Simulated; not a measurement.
cis-PdBr2(CNMe)2 (C₄H₆Br₂N₂Pd) was relaxed with PBE0-D4 (def2-SVP) in these states: charge +1 doublet, neutral singlet, neutral triplet. The geometries follow in no particular order.

In the def2 sets Pd takes a core potential; there is no spin–orbit coupling.

A:

Cartesian coordinates in Å:
```
Pd -0.677 0.282 -1.508
Br -0.121 1.856 -3.296
Br -2.563 -0.729 -2.693
C -1.174 -0.989 -0.144
N -1.521 -1.779 0.636
C -2.063 -2.778 1.463
H -2.894 -3.272 0.939
H -2.437 -2.332 2.396
H -1.294 -3.524 1.706
C 0.820 1.133 -0.637
N 1.728 1.688 -0.166
C 2.830 2.458 0.246
H 3.108 3.154 -0.559
H 3.684 1.803 0.470
H 2.572 3.031 1.148
```

B:

```tsv
atom	x (Å)	y (Å)	z (Å)
Pd1	1.652	0.764	-0.364
Br2	2.541	-0.334	-2.422
Br3	2.064	2.468	1.415
C4	-0.188	1.435	-0.864
N5	-1.216	1.896	-1.149
C6	-2.442	2.489	-1.499
H7	-2.262	3.495	-1.905
H8	-3.084	2.571	-0.610
H9	-2.950	1.880	-2.259
C10	1.241	-0.949	0.627
N11	1.079	-1.961	1.176
C12	0.921	-3.194	1.834
H13	1.890	-3.710	1.885
H14	0.208	-3.823	1.282
H15	0.546	-3.028	2.854
```

C:

```xyz
15

Pd    1.627   -0.920    0.121
Br    4.020   -0.791   -0.354
Br    2.681   -2.999    0.853
C    -0.192   -1.365    0.635
N    -1.260   -1.671    0.957
C    -2.552   -2.075    1.360
H    -2.492   -3.071    1.822
H    -3.211   -2.115    0.482
H    -2.948   -1.354    2.089
C     1.139    0.830   -0.565
N     0.893    1.879   -0.984
C     0.625    3.165   -1.504
H     1.566    3.624   -1.837
H     0.168    3.786   -0.721
H    -0.064    3.077   -2.356
```

**Question.** Judge from the bond lengths which geometry belongs to which state (an estimate).

**Answer.** A is the neutral singlet (Pd1–C10 1.930 Å, Pd1–C4 1.930 Å, Pd1–Br3 2.446 Å); B is the neutral triplet (Pd1–C10 2.021 Å, Pd1–C4 2.021 Å, Pd1–Br3 2.497 Å); C is the charge +1 doublet (Pd1–C10 1.942 Å, Pd1–C4 1.942 Å, Pd1–Br3 2.443 Å).

The name describes the singlet; other states may take another shape. In the charge 1 doublet, Br2 and Br3 lie 2.85 Å apart (atoms count from 1), so these atoms are partly bonded to each other.

Time and hardware: 3 timed runs behind this (PBE0-D4/def2-SVP relaxation; inputs of 15 atoms) took 29 s to 3 min of wall time each, on 4 threads of AMD EPYC 9R45. Launch command: `dft run in.yaml --threads 4 --pin off --events-out ev --progress --plain --max-ram 8704MiB`. The hosts were shared with other jobs. The program was a development build.
